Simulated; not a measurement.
Values are calculated unless marked as measured or tabulated.
All-electron atom: Rg in [Hg] 5f14 6p5 6d10 7s1 7d1 (a chosen configuration; the ground configuration is not known).

Level of theory: Dirac Kohn-Sham, BLYP, spin-unpolarised, spherical densities, finite nucleus; open shells fill j = l - 1/2 first; Fermi nuclear charge, rms radius 6.05 fm (estimated from 0.836 A^(1/3) + 0.57 fm) (a radial shooting solver on a logarithmic mesh with Libxc functionals).

Energy parts (Ry):
total: -92394.4593
kinetic: 130521.2065
electron-nucleus: -254550.2271
Hartree: 33017.8953
exchange-correlation: -1383.3340

Orbitals (lengths in bohr, moments of r in powers of bohr; r(90%) holds 90 % of the orbital's charge):
orbital,occ.,eigenvalue (Ry),r(90%),<1/r>
1s1/2,2,-13724.80,0.0190,181.6
2s1/2,2,-2775.898,0.0662,48.51
2p1/2,2,-2705.414,0.0559,49.16
2p3/2,4,-1948.294,0.0735,28.44
3s1/2,2,-741.6009,0.162,17.03
3p1/2,2,-706.6765,0.154,17.09
3p3/2,4,-524.0933,0.186,11.58
3d3/2,4,-468.7599,0.165,11.48
3d5/2,6,-437.1872,0.173,10.64
4s1/2,2,-210.5836,0.334,7.246
4p1/2,2,-193.4519,0.332,7.177
4p3/2,4,-141.6618,0.391,5.302
4d3/2,4,-114.8463,0.388,5.135
4d5/2,6,-106.3970,0.404,4.836
4f5/2,6,-71.17893,0.387,4.622
4f7/2,8,-68.70381,0.394,4.510
5s1/2,2,-54.14924,0.651,3.342
5p1/2,2,-46.52121,0.666,3.242
5p3/2,4,-31.81805,0.786,2.514
5d3/2,4,-20.66891,0.849,2.310
5d5/2,6,-18.57543,0.886,2.186
6s1/2,2,-9.85168,1.34,1.474
6p1/2,2,-7.14707,1.45,1.362
5f5/2,6,-5.51065,1.09,1.804
5f7/2,8,-5.08096,1.12,1.757
6p3/2,3,-4.16727,1.79,1.047
6d3/2,4,-1.14907,2.52,0.7769
7s1/2,1,-1.04403,3.50,0.5324
6d5/2,6,-0.92367,2.74,0.7163
7p1/2,0,-0.52063,4.47,0.4240
7p3/2,0,-0.28959,6.09,0.3089
7d3/2,1,-0.04192,15.6,0.1184
7d5/2,0,-0.03966,16.1,0.1134

The highest occupied level is 7d3/2 at -0.570 eV. The configuration is held as typed, so some empty levels lie below it. The electron density at the nucleus is 3.2e+07 e/bohr^3. Summed over all electrons, <r^2> = 191.3 bohr^2, which gives a Langevin (diamagnetic) susceptibility term of -152 x 10^-6 cm^3/mol.

Cost: the run behind this needed 0.34 s (wall time) on one thread (processor not recorded).
